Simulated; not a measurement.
Polarisabilities and homonuclear dispersion coefficients (atomic units). Calculated with a radial shooting solver on a logarithmic mesh with Libxc functionals: scalar-relativistic Kohn-Sham, LB94 model potential, spin-unpolarised, spherical densities, finite nucleus; Fermi nuclear charge, rms radius of each element as measured or else 0.836 A^(1/3) + 0.57 fm. Response by self-consistent Sternheimer equations with the Hartree and adiabatic LDA kernel, the relativistic mass of each level held fixed and spin-orbit coupling left out. For heavy and open-shell atoms this level of theory can miss by tens of per cent. "Uncoupled" leaves out the induced potential. Quadrupole and octupole values are given only where no p, d or f shell is open.

[
 {"species": "Rf2+", "configuration": "[Rn] 5f14 7s2", "alpha1 (bohr^3)": "23.86", "alpha1, uncoupled": "41.10", "alpha2 (bohr^5)": "393.7", "alpha3 (bohr^7)": "1511", "C6": "198.4", "C8": "7448", "recommended alpha1": "-"},
 {"species": "Tb3+", "configuration": "[Xe] 4f8", "alpha1 (bohr^3)": "5.459", "alpha1, uncoupled": "10.28", "alpha2 (bohr^5)": "-", "alpha3 (bohr^7)": "-", "C6": "29.93", "C8": "-", "recommended alpha1": "-"},
 {"species": "F2+", "configuration": "[He] 2s2 2p3", "alpha1 (bohr^3)": "1.152", "alpha1, uncoupled": "1.586", "alpha2 (bohr^5)": "-", "alpha3 (bohr^7)": "-", "C6": "1.496", "C8": "-", "recommended alpha1": "-"},
 {"species": "H", "configuration": "1s1", "alpha1 (bohr^3)": "6.112", "alpha1, uncoupled": "6.185", "alpha2 (bohr^5)": "26.75", "alpha3 (bohr^7)": "276.5", "C6": "10.06", "C8": "248.6", "recommended alpha1": "4.50711 +/- 3e-05"},
 {"species": "Fe3+", "configuration": "[Ar] 3d5", "alpha1 (bohr^3)": "1.900", "alpha1, uncoupled": "2.397", "alpha2 (bohr^5)": "-", "alpha3 (bohr^7)": "-", "C6": "4.698", "C8": "-", "recommended alpha1": "-"},
 {"species": "Hs", "configuration": "[Rn] 5f14 6d6 7s2", "alpha1 (bohr^3)": "38.76", "alpha1, uncoupled": "81.54", "alpha2 (bohr^5)": "-", "alpha3 (bohr^7)": "-", "C6": "469.0", "C8": "-", "recommended alpha1": "36 +/- 4"},
 {"species": "Xe+", "configuration": "[Kr] 4d10 5s2 5p5", "alpha1 (bohr^3)": "17.68", "alpha1, uncoupled": "29.43", "alpha2 (bohr^5)": "-", "alpha3 (bohr^7)": "-", "C6": "152.2", "C8": "-", "recommended alpha1": "-"}
]

Recommended values: Schwerdtfeger and Nagle, table of static dipole polarisabilities (2023 update), measured or computed.

Beside tabulated values, note that spin-unpolarised runs miss the spin-polarisation part of the exchange energy of open shells.

Timing: 7 timed runs behind this took 0.07 to 1.4 s of wall time each (median 0.71 s), on one thread (processor not recorded).
